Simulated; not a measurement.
PBE against PBE0 for FH5OSi2, multiplicity 1. Each level is taken at its own relaxed geometries (where no basis is named, def2-TZVP; correlated levels with the program's default frozen cores; DFT functionals carry a dispersion term only where D3 is named).

The structure compared is the lowest at PBE0 among those that both levels reach and that pass the checks made (modes over 15 cm⁻¹, clear bonding, no singlet with degenerate open orbitals and, where defined, T1 under 0.022 for singlets or 0.03 for open shells and <S²> within 0.1 of the pure value). Its geometry at PBE0:

```xyz
9

Si     1.5380     0.0907    -0.2882
O      0.1098    -0.1212     0.4373
Si    -1.5292    -0.0771     0.3850
F      1.7451    -1.0320    -1.4009
H      1.5802     1.3989    -0.9785
H      2.6077    -0.0711     0.7159
H     -1.9779     0.9657    -0.5737
H     -2.0481    -1.3996    -0.0407
H     -2.0257     0.2455     1.7439
```
Charge 0, spin multiplicity 1.

| quantity | PBE | PBE0 | MP2 | PBE − PBE0 |
|---|---|---|---|---|
| O[SiH2][SiH2]F (C1) above F[SiH2]O[SiH3] (C1) (kcal/mol) | 29.2 | 31.8 | 39.3 | -2.6 |
| O[Si@@H](F)[SiH3] (C1) above F[SiH2]O[SiH3] (C1) (kcal/mol) | 21.0 | 23.7 | 31.1 | -2.6 |
| mean F–Si bond (Å) | 1.613 | 1.594 | 1.598 | +0.019 |
| mean O–Si bond (Å) | 1.647 | 1.628 | 1.636 | +0.019 |
| mean Si–H bond (Å) | 1.491 | 1.481 | 1.473 | +0.010 |
| highest mode (cm⁻¹) | 2216 | 2279 | 2349 | -64 |
| harmonic zero-point energy (kcal/mol) | 30.56 | 31.59 | 32.44 | -1.03 |

Energy differences are electronic, without zero-point terms. The ab initio and DFT runs are restricted. MP2 started from a stationary point reached with PBE0/def2-TZVP. Only some starts were tried; other isomers or loose complexes may lie lower. Modes are matched by rank, not by symmetry. 

PBE0 is itself an approximate functional, so these are differences between two approximations. Differences are taken before rounding.
Bonds are judged by distance (1.2 times the sum of covalent radii, 1.32 for bridging hydrogen, 1.5 where pieces are held stiffly; atoms across a flat four-ring of two O, N, S or halogen bridges, and doubly bridged s-block atoms, are not joined).
